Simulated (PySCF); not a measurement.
## Simulated absorption spectrum

Species: Cu(hfac)(C2H2), C₇H₃CuF₆O₂ (singlet state).
SMILES: `FC(F)(F)C1=CC(=[O]->[Cu]2(<-[CH]#[CH]->2)[O]1)C(F)(F)F`

Method: PySCF 2.14.0, density-fitted response routines, TDDFT CAM-B3LYP/def2-SVPD, vertical, gas phase, core orbitals frozen in the response. Isolated species at its PBE0-D3(BJ)/def2-SVP geometry, gas phase.

Computed states:

```
state  E (eV)       f
   S1    3.98  0.0005
   S2    4.54   0.192
   S3    4.88  0.0001
   S4    5.15  0.0001
   S5    5.27  0.0083
   S6    5.68   0.012
   S7    5.77  0.0009
   S8    5.78   0.067
   S9    5.86  0.0002
  S10    5.98  0.0000
  S11    6.00   0.243
  S12    6.31   0.056
  S13    6.36  0.0004
  S14    6.40  0.0001
  S15    6.51   0.011
```

Broadening: Gaussians 0.3 eV wide at half height, area fixed by f = 4.319×10⁻⁹ ∫ε dν̃. The width is an assumption, not a result. The curve ends short of the highest state used, and states not computed would add to its high-energy end.

(1) What does the envelope look like, and where are its maxima?

(2) Coming from long wavelengths, where does ε first pass 100 L mol⁻¹ cm⁻¹?

(3) On this curve, what absorbance would a 10⁻³ mol/L sample give at 308 nm over a 1 cm path?

## Answers

(1) 
```csv
λ (nm),ε (L mol⁻¹ cm⁻¹)
209.8,21372
214.7,11709
219.6,4886
224.5,1349
229.4,591
234.3,746
239.2,603
244.1,260
248.9,109
253.8,419
258.7,2250
263.6,7211
268.5,13994
273.4,17263
278.3,14170
283.2,8069
288.1,3309
292.9,1043
297.8,260
302.7,74
307.6,48
312.5,46
317.4,39
322.3,27
327.2,15
332.0,7
336.9,3
341.8,1
346.7,0
351.6,0
```

Maxima: 273 nm (4.54 eV), ε about 17000, made up of S2 (100%); 235 nm (5.27 eV), ε about 750, made up of S5 (98%) (ε in L mol⁻¹ cm⁻¹; maxima over ε = 5, shares over 10%). At its high-energy end, 5.91 eV, the curve is still rising (ε about 21000, from S8 and S11).

(2) At about 301 nm (4.12 eV), 0.14 eV above S1.

(3) 308 nm is 4.025 eV, where ε is about 48 L mol⁻¹ cm⁻¹, so A = ε c l ≈ 0.048 (Beer–Lambert, with the gas-phase spectrum and the assumed width).

The TDDFT CAM-B3LYP/def2-SVPD run behind this (19 atoms in its input) took 3 min of wall time on 2 threads of Intel Xeon 6975P-C, with a peak memory of 3.5 GiB. The host was shared with other jobs, which can slow a run.
